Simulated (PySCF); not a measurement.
Ranking problems on computed properties.

Species are written as SMILES; each is one conformer at its optimised geometry, gas phase, non-relativistic unless stated; the electronic structure was computed with PySCF and density fitting.

The conformers computed, where there is a choice (atom-mapped SMILES and torsion angles):
- `[CH3:1][O:2][C:3](=[O:4])[SiH2:5][O:6][C:7]([CH3:8])=[O:9]`: C1–O2–C3–O4 0°, O2–C3–Si5–O6 -12°, C3–Si5–O6–C7 174°, Si5–O6–C7–C8 179°
- `[CH3:1][CH2:2]/[C:3]([CH3:4])=[C:5](/[F:6])[CH2:7][Cl:8]`: C1–C2–C3–C4 86°, C3–C5–C7–Cl8 -74°
- `[CH3:1][CH2:2][CH2:3][NH:4][NH:5][SiH3:6]`: C1–C2–C3–N4 -62°, C2–C3–N4–N5 179°, C3–N4–N5–Si6 64°
- `[CH3:1][CH2:2][C@@H:3]1[C@@H:4]([F:5])[CH2:6][C@@H:7]1[Cl:8]`: C1–C2–C3–C4 -75°
- `[cH:1]1[cH:2][cH:3][c:4](-[p:5]2[pH:6][pH:7]2)[cH:8][cH:9]1`: C3–C4–P5–P6 -61°
- `[SiH3:1][CH2:2][SiH2:3][CH2:4]/[CH:5]=[CH:6]\[Cl:7]`: Si1–C2–Si3–C4 73°, C2–Si3–C4–C5 67°, Si3–C4–C5–C6 -102°
- `[N:1]#[C:2][SiH2:3][O:4][SiH2:5][O:6][SiH3:7]`: C2–Si3–O4–Si5 44°, Si3–O4–Si5–O6 -9°, O4–Si5–O6–Si7 -14°
- `[CH3:1][CH2:2][NH:3][N:4]([CH3:5])[SiH3:6]`: C1–C2–N3–N4 69°, C2–N3–N4–C5 99°

The conformers of `N#CC1SCCCS1` aren't listed.

(1) Rank by lowest triplet excitation (Tamm–Dancoff), lowest first (TDA PBE0/def2-SVPD at GFN2-xTB geometries).
A. `[SiH3]c1cscp1`
B. `N#CC1SCCCS1`
C. `CC1(C)[C@@H](F)[C@@]1(C)Cl`
D. `[SiH3]N([SiH3])[SiH3]`
E. `CC/C(C)=C(/F)CCl`
F. `F[C@H]1C[C@H](Cl)[C@@H]1CC`
G. `COC(=O)[SiH2]OC(C)=O`
H. `CCCNN[SiH3]`

(2) By how much do the two ends of that ranking differ?

(3) Rank by electronic spatial extent ⟨r²⟩ about the centre of nuclear charge, highest first (PBE0/def2-SVPD at GFN2-xTB geometries).
A. `[SiH3]C1=CSC=P1`
B. `[pH]1p([pH]1)-c1ccccc1`
C. `[SiH3]c1pccs1`
D. `CC[C@@H]1[C@@H](F)C[C@@H]1Cl`

(4) Rank by static isotropic polarisability, lowest first (PBE0/def2-SVPD at GFN2-xTB geometries).
A. `N#CC1SCCCS1`
B. `COC(=O)[SiH2]OC(C)=O`
C. `CC1(C)[C@@H](F)[C@@]1(C)Cl`
D. `[SiH3]c1cscp1`

(5) Rank by dipole moment, lowest first (PBE0/def2-SVPD at GFN2-xTB geometries).
A. `[SiH3]c1cscp1`
B. `N#C[SiH2]O[SiH2]O[SiH3]`
C. `CC/C(C)=C(/F)CCl`
D. `CCCNN[SiH3]`
E. `[SiH3]C[SiH2]C/C=C\Cl`

(6) Rank by HOMO–LUMO gap, lowest first (PBE0/def2-SVPD at GFN2-xTB geometries).
A. `N#CC1SCCCS1`
B. `[SiH3]N([SiH3])[SiH3]`
C. `C1(C)(C)[C@H]([C@]1(Cl)C)F`
D. `[SiH3]C1=CSC=P1`
E. `CC/C(C)=C(/F)CCl`
F. `N#C[SiH2]O[SiH2]O[SiH3]`
G. `CCNN(C)[SiH3]`
H. `C1=CC=C(P2PP2)C=C1`

(7) Give the two extremes of that set in kcal/mol.

(8) Rank by smallest rotational constant, lowest first (GFN2-xTB).
A. `COC(=O)[SiH2]OC(C)=O`
B. `CCNN(C)[SiH3]`
C. `[SiH3]C[SiH2]C/C=C\Cl`
D. `CC1(C)[C@@H](F)[C@@]1(C)Cl`
E. `CC[C@@H]1[C@@H](F)C[C@@H]1Cl`

(9) Give the two extremes of that set in cm⁻¹.

Answers

(1) A (3.12 eV), E (3.84 eV), B (4.23 eV), G (4.39 eV), H (5.12 eV), D (5.56 eV), C (5.81 eV), F (6.61 eV).

(2) By 3.49 eV, between `CC[C@@H]1[C@@H](F)C[C@@H]1Cl` and `[SiH3]c1cscp1`.

(3) B (1926 bohr²), D (1290 bohr²), A (1102 bohr²), C (1032 bohr²).

(4) C (84.1 au), B (86.8 au), A (98.1 au), D (103.1 au).

(5) D (0.90 D), A (1.22 D), E (1.67 D), C (2.39 D), B (2.77 D).

(6) D (5.59 eV), H (5.96 eV), A (6.16 eV), G (6.27 eV), E (6.47 eV), B (7.21 eV), F (7.55 eV), C (7.89 eV).

(7) `[SiH3]c1cscp1`: 129 kcal/mol; `CC1(C)[C@@H](F)[C@@]1(C)Cl`: 182 kcal/mol.

(8) A (0.581 GHz), C (0.687 GHz), E (0.887 GHz), D (1.311 GHz), B (1.474 GHz).

(9) `COC(=O)[SiH2]OC(C)=O`: 0.0194 cm⁻¹; `CCNN(C)[SiH3]`: 0.0492 cm⁻¹.

Timing: 13 timed runs behind this (TDDFT PBE0/def2-SVPD; inputs of 11 to 18 atoms) needed 17 s to 3.1 min of wall time each (median 71 s), on one thread of various Arm Neoverse and Intel Xeon processors (where recorded). Some hosts were shared with other jobs.
